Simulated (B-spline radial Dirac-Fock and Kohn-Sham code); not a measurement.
The computed values come from a B-spline atomic structure program: relaxed Dirac-Fock hole states (ΔSCF) with Breit and QED corrections and a finite nucleus. Free atoms and ions in their tabulated ground configurations, energies from the vacuum level.

**Question.** Order these levels by binding energy, lowest first.
A. Er⁶⁺ 3d5/2
B. Fm²⁺ 4p3/2
C. Db⁺ 4f7/2
D. Cs²⁺ 3s
E. Ga 2s
F. Ga⁷⁺ 2s

**Answer.** C (742.5 eV), D (1244.9 eV), E (1313.7 eV), B (1403.7 eV), F (1481.5 eV), A (1511.1 eV).
